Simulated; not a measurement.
Molecule: CH5O3Si (charge -1, singlet). It need not be the lowest isomer of its formula. Whether it binds its extra electron was not tested at this geometry. 
Coordinates optimised at B3LYP-D3(BJ)/def2-TZVP:
```
Si
O 1 1.5602
O 1 1.7027 2 113.30
H 3 0.9620 1 106.23 2 -8.65
O 1 1.7027 2 113.30 4 -116.21
H 5 0.9620 1 106.23 2 8.65
C 1 1.8949 2 119.22 4 123.73
H 7 1.0934 1 110.61 2 59.91
H 7 1.0934 8 108.16 1 121.28
H 7 1.0946 8 108.05 9 116.73
```
Charge -1, spin multiplicity 1.

Basis-set convergence of Hartree-Fock and CCSD(T) correlation energies (hartree) with the program. Correlated levels leave the core frozen unless marked. Spin-orbit coupling is left out. No relativistic terms.

```json
[
 {"basis": "aug-cc-pV(D+d)Z", "functions": "169", "E(HF)": "-554.51929", "E(corr, CCSD(T))": "-0.93409"},
 {"basis": "aug-cc-pV(T+d)Z", "functions": "354", "E(HF)": "[?]", "E(corr, CCSD(T))": "[?]"}
]
```

Task: Fill in the missing entries.

Result: 
- aug-cc-pV(T+d)Z, E(HF): -554.61066
- aug-cc-pV(T+d)Z, E(corr, CCSD(T)): -1.12330
